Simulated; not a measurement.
The numbers below are computed, except where a source is named.
The mendelevium ion Md22+, 79 electrons, occupied as [Xe] 4f14 5d8 6s1 6p2 (not the ground configuration).

Level of theory: Dirac Kohn-Sham, BLYP, spin-unpolarised, spherical densities, point nucleus; open shells fill j = l - 1/2 first (a radial shooting solver on a logarithmic mesh with Libxc functionals).

Energy parts (hartree):
| part | energy |
|---|---|
| total | -35683.8819 |
| kinetic | 46728.1952 |
| electron-nucleus | -93336.5920 |
| Hartree | 11475.7800 |
| exchange-correlation | -551.2651 |

Orbitals (lengths in bohr, moments of r in powers of bohr):
orbital  occ.  eigenvalue (hartree)      <r^2>   <1/r>       <r^4>      <r>
1s1/2       2             -5394.857  0.0001977   148.2   1.161e-07  0.01177
2s1/2       2             -1061.483   0.002867   38.27  0.00001497  0.04853
2p1/2       2             -1026.444   0.001932   38.06   8.313e-06  0.03875
2p3/2       4             -799.6817   0.003089   25.41  0.00001881  0.05031
3s1/2       2             -290.5886    0.01866   13.71   0.0005319   0.1271
3p1/2       2             -274.8261    0.01661   13.57   0.0004439   0.1188
3p3/2       4             -221.2572    0.02262   10.21   0.0008013   0.1394
3d3/2       4             -197.5643    0.01677   10.11   0.0004944   0.1195
3d5/2       6             -187.3795    0.01833   9.512   0.0005807   0.1254
4s1/2       2             -92.27411    0.08460   5.888     0.01023   0.2734
4p1/2       2             -85.01607    0.08342   5.763     0.01018   0.2704
4p3/2       4             -70.30363     0.1086   4.612     0.01706   0.3092
4d3/2       4             -59.16976     0.1051   4.444     0.01682   0.3021
4d5/2       6             -56.56873     0.1126   4.232     0.01922   0.3131
4f5/2       6             -41.94328     0.1002   4.005     0.01714   0.2941
4f7/2       8             -41.20910     0.1035   3.926     0.01822   0.2992
5s1/2       2             -35.65388     0.3280   2.749      0.1478   0.5420
5p1/2       2             -32.57704     0.3445   2.645      0.1648   0.5545
5p3/2       4             -28.37381     0.4331   2.229      0.2586   0.6223
5d3/2       4             -23.79750     0.4830   2.065      0.3292   0.6550
5d5/2       4             -23.10305     0.5107   1.991      0.3670   0.6738
6s1/2       1             -17.95721      1.056   1.463       1.483   0.9758
5f5/2       0             -17.59372     0.6200   1.743      0.5637   0.7387
5f7/2       0             -17.42773     0.6338   1.720      0.5881   0.7471
6p1/2       2             -16.63716      1.139   1.401       1.735    1.013
6p3/2       0             -15.13580      1.368   1.235       2.492    1.110
7s1/2       0             -11.00402      2.711  0.9017       9.555    1.565

The highest occupied level is 6p1/2 at -452.72 eV. The configuration is held as typed, so some empty levels lie below it. The density falls to 0.001 e/bohr^3 at r = 1.97 bohr. Summed over all electrons, <r^2> = 14.04 bohr^2, which gives a Langevin (diamagnetic) susceptibility term of -11.1 x 10^-6 cm^3/mol.

Run time: the run behind this needed 0.19 s (wall time) on one thread (processor not recorded).
